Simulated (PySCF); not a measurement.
Isomers of C5H8O2, mass 100.052 u with the commonest isotopes. The calculation used PBE0/def2-SVPD in PySCF (dipole) on a GFN2-xTB geometry, gas phase. One conformer each, none proved a minimum here; rigid rotors.

**Question.** Order these by dipole moment, smallest first.
A. `[CH2:1]=[CH:2][C:3](=[O:4])[O:5][CH2:6][CH3:7]` with C1–C2–C3–O4 0°, C2–C3–O5–C6 180°, C3–O5–C6–C7 180°
B. `[CH2:1]=[CH:2][O:3][CH2:4][C:5]([CH3:6])=[O:7]` with C1–C2–O3–C4 0°, C2–O3–C4–C5 179°, O3–C4–C5–C6 -1°
C. `[CH2:1]=[CH:2][CH:3]1[O:4][CH2:5][CH2:6][O:7]1` with C1–C2–C3–O4 -15°, C2–C3–O4–C5 -89°, C3–O4–C5–C6 -17°, O4–C5–C6–O7 -6°, C5–C6–O7–C3 26°

**Answer.** C (1.53 D), A (1.82 D), B (2.47 D).

**Question.** Order these by rotational constant A, largest first.
A. `[CH2:1]=[CH:2][O:3][CH2:4][C:5]([CH3:6])=[O:7]` with C1–C2–O3–C4 0°, C2–O3–C4–C5 179°, O3–C4–C5–C6 -1°
B. `[CH2:1]=[CH:2][CH:3]1[O:4][CH2:5][CH2:6][O:7]1` with C1–C2–C3–O4 -15°, C2–C3–O4–C5 -89°, C3–O4–C5–C6 -17°, O4–C5–C6–O7 -6°, C5–C6–O7–C3 26°
C. `[CH2:1]=[CH:2][CH2:3][C:4](=[O:5])[O:6][CH3:7]` with C1–C2–C3–C4 -122°, C2–C3–C4–O5 -60°, C3–C4–O6–C7 -179°
D. `[CH2:1]=[CH:2][C:3](=[O:4])[O:5][CH2:6][CH3:7]` with C1–C2–C3–O4 0°, C2–C3–O5–C6 180°, C3–O5–C6–C7 180°

**Answer.** D (8213 MHz), A (6775 MHz), C (5911 MHz), B (4691 MHz).

**Question.** Order these by rotational constant B, largest first.
A. `[CH2:1]=[CH:2][O:3][CH2:4][C:5]([CH3:6])=[O:7]` with C1–C2–O3–C4 0°, C2–O3–C4–C5 179°, O3–C4–C5–C6 -1°
B. `[CH2:1]=[CH:2][CH:3]1[O:4][CH2:5][CH2:6][O:7]1` with C1–C2–C3–O4 -15°, C2–C3–O4–C5 -89°, C3–O4–C5–C6 -17°, O4–C5–C6–O7 -6°, C5–C6–O7–C3 26°
C. `[CH2:1]=[CH:2][CH2:3][C:4](=[O:5])[O:6][CH3:7]` with C1–C2–C3–C4 -122°, C2–C3–C4–O5 -60°, C3–C4–O6–C7 -179°
D. `[CH2:1]=[CH:2][C:3](=[O:4])[O:5][CH2:6][CH3:7]` with C1–C2–C3–O4 0°, C2–C3–O5–C6 180°, C3–O5–C6–C7 180°
E. `[OH:1][CH2:2][CH:3]=[C:4]=[CH:5][CH2:6][OH:7]` with H–O1–C2–C3 53°, O1–C2–C3–C4 -5°, C4–C5–C6–O7 -95°, C5–C6–O7–H 60°

**Answer.** B (2450 MHz), E (1505 MHz), C (1474 MHz), A (1419 MHz), D (1365 MHz).

```csv
SMILES,point group,Ia (u·Å²),Ib (u·Å²),Ic (u·Å²),κ,μa (D),μb (D),μc (D)
C=COCC(C)=O,near Cs,74.59,356.14,424.42,-0.92,1.98,1.48,0.04
C=CC(=O)OCC,Cs,61.54,370.26,425.49,-0.95,0.63,1.70,0.00
C=CCC(=O)OC,C1,85.51,342.85,379.25,-0.94,0.23,1.73,0.54
C=CC1OCCO1,C1,107.73,206.27,239.48,-0.74,0.03,0.46,1.45
OCC=C=CCO,C1,108.90,335.71,411.29,-0.84,1.56,2.01,0.14
```

Run times: 5 timed runs behind this (TDDFT PBE0/def2-SVPD; inputs of 15 atoms) needed 24 to 70 s of wall time each (median 27 s), on one thread of Arm Neoverse V2 or Intel Xeon Platinum 8375C (where recorded). Some hosts were shared with other jobs, which can slow a run.
